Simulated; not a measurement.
Reaction (hydrogenolysis of a Ge–N bond): `C[O][GeH]([NH2])[Cl]` + H₂ → `C[O][GeH2][Cl]` + NH₃

Calculated with an electronic-structure code (gas phase, PBE0-D4/def2-TZVP geometries, no zero-point term in ΔE). CCSD(T)/CBS is the MP2 limit (def2-TZVPP, def2-QZVPP) plus CCSD(T) − MP2 in def2-TZVPP, frozen cores. This one scheme is used for every species. For Ge outer-core shells are correlated without core-valence functions, which leaves a few kJ/mol of doubt a bond. Scalar relativity is left out up to krypton. One conformer a species, not always the lowest.

| species | CCSD(T)/CBS(def2) energy (Eh) |
| --- | --- |
| `C[O][GeH]([NH2])[Cl]` | -2707.50098 |
| H₂ | -1.17544 |
| `C[O][GeH2][Cl]` | -2652.16457 |
| NH₃ | -56.50880 |

Task: Work out ΔE.

Result: ΔE = (-2652.16457) + (-56.50880) − (-2707.50098) − (-1.17544) = 0.00305 Eh = +0.08 eV.

Largest T1 diagnostic among the species: 0.011.

In def2-TZVPP, CCSD(T) changes the Hartree–Fock value by +0.17 eV (the triples alone add +0.04 eV) and MP2 changes it by +0.24 eV. The D4 term adds +0.10 eV with B3LYP and +0.05 eV with PBE0; it sums over pairs of atoms, weighted by their polarisabilities, and B3LYP, whose exchange is more repulsive, gets the larger term.

B3LYP here is the variant with VWN-RPA as its local correlation; programs differ in this.

Wall times of runs on species here (2 to 11 atoms): PBE0-D4/def2-TZVPP single point (4 runs), 0.05 to 6 s each on 2 to 4 threads; MP2/def2-QZVPP single point (2 runs), 8.5 to 14 s each on 2 to 4 threads, plus one NVIDIA H100 GPU for one of the runs. They ran on AMD EPYC 7B13 or AMD EPYC 7R13 (where recorded). Some hosts and some GPUs were shared, and the program was a development build.
